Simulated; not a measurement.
Species: Br IV. Configuration: [Ar] 3d10 4s2 4p1 4f1 (not the ground configuration). Calculated with a radial shooting solver on a logarithmic mesh with Libxc functionals: Dirac Kohn-Sham, revPBE, spin-unpolarised, spherical densities, point nucleus; open shells fill j = l - 1/2 first.

Spin-orbit splittings of the eigenvalues, e(l+1/2) - e(l-1/2), with zeta = 2 splitting/(2l+1) and mean radii in bohr:

| shell | occ. | splitting (eV) | zeta (eV) | <r> j=l-1/2 | <r> j=l+1/2 |
|---|---|---|---|---|---|
| 2p | 6 | 47.52 | 31.68 | 0.1627 | 0.1666 |
| 3p | 6 | 6.851 | 4.568 | 0.5559 | 0.5663 |
| 3d | 10 | 1.096 | 0.4383 | 0.5829 | 0.5868 |
| 4p | 1 | 0.7986 | 0.5324 | 1.692 | 1.717 |
| 4f | 1 | 0.0007033 | 0.0002009 | 4.054 | 4.054 |

Timing: the run behind this took 0.12 s on one thread (processor not recorded).
